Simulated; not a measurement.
Values are calculated unless marked as measured or tabulated.
Rg, configuration [Rn] 5f14 6d10 7s1 (a chosen configuration; the ground configuration is not known). Code: a radial shooting solver on a logarithmic mesh with Libxc functionals. Model: scalar-relativistic Kohn-Sham, PBE, spin-polarised, spherical densities, finite nucleus; open shells are filled with parallel spins first (spin-orbit coupling, left out, can overturn this in heavy ions); Fermi nuclear charge, rms radius 6.05 fm (estimated from 0.836 A^(1/3) + 0.57 fm).

Normalised radial functions P(r) = r R(r), r in bohr:

r	6p up	7s down	6d down
0.0009876	0.0057	0.0477	0.0000
0.001349	0.0091	0.0541	0.0001
0.001843	0.0145	0.0598	0.0001
0.002518	0.0230	0.0636	0.0003
0.00344	0.0360	0.0638	0.0006
0.0047	0.0556	0.0580	0.0013
0.006421	0.0838	0.0434	0.0029
0.008772	0.1219	0.0180	0.0063
0.01198	0.1676	-0.0180	0.0133
0.01637	0.2113	-0.0582	0.0270
0.02237	0.2307	-0.0873	0.0520
0.03056	0.1903	-0.0819	0.0924
0.04174	0.0583	-0.0238	0.1463
0.05703	-0.1472	0.0704	0.1937
0.07791	-0.3033	0.1258	0.1876
0.1064	-0.2160	0.0536	0.0735
0.1454	0.1495	-0.1128	-0.1335
0.1986	0.4249	-0.1567	-0.2710
0.2714	0.1371	0.0539	-0.1301
0.3737	-0.4879	0.2358	0.2404
0.5106	-0.4838	0.0208	0.3949
0.6975	0.3316	-0.3192	0.0608
0.9529	1.0337	-0.2366	-0.4904
1.302	0.9890	0.2473	-0.8076
1.779	0.5276	0.6497	-0.7589
2.43	0.1686	0.6943	-0.5178
3.319	0.0306	0.4814	-0.2754
4.535	0.0027	0.2316	-0.1144
6.195	0.0001	0.0738	-0.0349
8.464	0.0000	0.0138	-0.0069

6p up: eigenvalue -56.127 eV, 4 radial nodes at r = 0.0459, 0.130, 0.291, 0.625 bohr, <r> = 1.20 bohr, 90 % of the charge inside 1.72 bohr. 7s down (empty): eigenvalue -7.983 eV, 6 radial nodes at r = 0.0104, 0.0454, 0.118, 0.255, 0.519, 1.13 bohr, <r> = 2.58 bohr, 90 % of the charge inside 3.83 bohr. 6d down: eigenvalue -6.152 eV, 3 radial nodes at r = 0.120, 0.306, 0.723 bohr, <r> = 1.85 bohr, 90 % of the charge inside 2.87 bohr.

Run time: the run behind this took 0.35 s on one thread (processor not recorded).
